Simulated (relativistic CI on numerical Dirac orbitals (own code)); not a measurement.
## Pa XXV: q coefficients and field-shift factors

Calculated at this level of theory: Dirac-Coulomb-Breit CI, orbitals from a KLI potential per configuration, derivatives by finite differences, unscaled Slater integrals, QED left out (own radial code, finite nucleus).

Configurations in the expansion (outside the closed core [Kr] 4d10): 4f14 5s2 5p5, 4f14 5s 5p6, 4f14 5s2 5p4 5d, 4f14 5s 5p5 5d, 4f14 5s2 5p4 5f, 4f13 5s2 5p6. Double excitations out of closed p, d and f shells are left out; levels of such configurations are missing from the list, as are those of other unlisted configurations, and high levels can miss mixing partners.

With x = (α/α₀)² − 1 an excitation energy changes as ω = ω₀ + qx; K = 2q/ω₀ is the relative enhancement. Terms are leading LS components, so labels can repeat. The field-shift factor is F = δν/δ⟨r²⟩ for the transition from the lowest level.

Lowest level 4f14 5s2 5p5 2P°_3/2.

```tsv
Level	ω₀ (cm⁻¹)	q (cm⁻¹)	K	F (GHz/fm²)
4f14 5s2 5p5 2P°_1/2	488915	682100	2.79	-314
4f14 5s2 5p4 5d 4D_3/2	773060	33000	0.0854	38.8
4f14 5s2 5p4 5d 4D_5/2	783878	40300	0.103	38.9
4f14 5s2 5p4 5d 4P_1/2	785058	51090	0.13	-24.4
4f14 5s2 5p4 5d 4F_7/2	797654	34780	0.0872	39.6
4f14 5s2 5p4 5d 2D_3/2	838396	39570	0.0944	39.6
4f14 5s2 5p4 5d 2F_7/2	862904	118500	0.275	46.7
4f14 5s2 5p4 5d 4F_9/2	867742	117700	0.271	48.2
4f14 5s2 5p4 5d 2P_1/2	872474	202400	0.464	-299
4f14 5s2 5p4 5d 2D_5/2	932491	121500	0.261	48.1
4f14 5s2 5p4 5d 2D_3/2	960317	136100	0.284	37.3
4f14 5s2 5p4 5d 2D_5/2	979150	144600	0.295	31.9
4f14 5s 5p6 2S_1/2	1066161	706100	1.32	-2130
4f14 5s2 5p4 5d 4D_1/2	1238994	718600	1.16	-279
4f14 5s2 5p4 5d 4D_3/2	1262623	720600	1.14	-273
4f14 5s2 5p4 5d 4F_5/2	1284153	714100	1.11	-271
4f14 5s2 5p4 5d 2G_7/2	1290398	715700	1.11	-272
4f14 5s2 5p4 5d 4D_7/2	1340001	803300	1.2	-265
4f14 5s2 5p4 5d 2P_3/2	1358701	793100	1.17	-264
4f14 5s2 5p4 5d 2F_5/2	1369516	802400	1.17	-264
4f14 5s2 5p4 5d 2G_9/2	1371342	801300	1.17	-263
4f14 5s2 5p4 5d 2D_5/2	1375264	696200	1.01	-250
4f14 5s2 5p4 5d 2P_3/2	1375289	704700	1.02	-256
```

At this charge energies of transitions that change n are usually good to better than 1 %, and those within a shell (Δn = 0) to a few per cent.
